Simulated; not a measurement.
Consider the ligand exchange at the Si–N bond: `CN(C)[Si]F` + NH₃ → `N[Si]F` + `CNC`.

Gas-phase electronic energies from the program, PBE0-D4/def2-TZVP geometries. CBS: MP2 limit from def2 TZ/QZ plus the TZ coupled-cluster correction, frozen cores. This one scheme is used for every species. Functionals use def2-TZVPP. HSE06 is defined as in plane-wave codes. One conformer a species, not always the lowest.

`CN(C)[Si]F`:

Cartesian coordinates in Å:
```
C 1.395 -0.084 0.078
N -0.006 -0.290 -0.214
C -0.881 0.676 0.410
Si -0.442 -1.600 -1.223
F -2.056 -1.414 -1.249
H 2.000 -0.845 -0.422
H 1.588 -0.148 1.156
H 1.731 0.901 -0.268
H -0.777 0.647 1.501
H -1.918 0.465 0.152
H -0.636 1.692 0.079
```

NH₃:

Z-matrix (Å, degrees):
```
N
H 1 1.013
H 1 1.013 2 107.1
H 1 1.013 2 107.1 3 -114.5
```

`N[Si]F`:

Z-matrix (Å, degrees):
```
N
Si 1 1.702
H 1 1.008 2 122.2
H 1 1.010 2 125.0 3 180.0
F 2 1.622 1 98.5 3 -180.0
```

`CNC`:

Z-matrix (Å, degrees):
```
C
N 1 1.445
H 1 1.094 2 109.4
H 1 1.092 2 110.0 3 117.9
H 1 1.104 2 114.0 3 -120.2
C 2 1.445 1 112.8 3 65.3
H 2 1.011 1 109.8 3 -171.9
H 6 1.104 2 114.0 1 54.9
H 6 1.094 2 109.4 1 -65.3
H 6 1.092 2 110.0 1 176.8
```

```
      level  ΔE (kJ/mol)
LDA (SPW92)         16.0
     PBE-D4         14.6
 r2SCAN0-D4         10.7
   HSE06-D4         11.9
```

Question: What does CCSD(T)/CBS give? (Best estimate.)

Answer: the program gave: +13.2 kJ/mol. The listed levels differ from it by 2.8, 1.4, -2.5, -1.3 kJ/mol.

Question: What do rigid-rotor, harmonic-oscillator terms from PBE0-D4/def2-TZVP frequencies (298.15 K, 1 bar) make of the CCSD(T)/CBS value? (Estimate.)

Answer: The calculation gave: ΔZPE = +2.8 kJ/mol, ΔH = +13.2 kJ/mol, ΔS = 19 J/(mol·K), ΔG = +7.4 kJ/mol.

Largest T1 diagnostic among the species: 0.014.

The D4 term adds +8.3 kJ/mol with B3LYP and +4.6 kJ/mol with PBE0; it sums over pairs of atoms, weighted by their polarisabilities, and B3LYP, whose exchange is more repulsive, gets the larger term. In def2-TZVPP, CCSD(T) changes the Hartree–Fock value by +18.7 kJ/mol (the triples alone add +3.7 kJ/mol) and MP2 changes it by +21.8 kJ/mol.

B3LYP here is the variant with VWN-RPA as its local correlation; programs differ in this.

CCSD(T)/CBS has its own doubt, a few kJ/mol and more with outer-core shells, so smaller differences from it don't rank the levels.

Wall times of runs on species here (4 to 11 atoms): HSE06-D4/def2-TZVPP single point, 1.1 s on 2 threads; PBE0-D4/def2-TZVPP single point (4 runs), 0.46 to 1.8 s each on 2 to 4 threads; PBE-D4/def2-TZVPP single point (4 runs), 0.95 to 1.8 s each on 2 to 4 threads; PBE0-D4/def2-TZVP relaxation (4 runs), 2.4 to 12 s each on 2 to 4 threads; CCSD(T)/def2-TZVPP single point (4 runs), 1.6 to 57 s each on 2 to 4 threads; PBE0-D4/def2-TZVP vibrational analysis (4 runs), 7.5 to 71 s each on 2 to 4 threads. They ran on AMD EPYC 7R13 or AMD EPYC 9R45 (where recorded). Some hosts were shared, and the program was a development build.
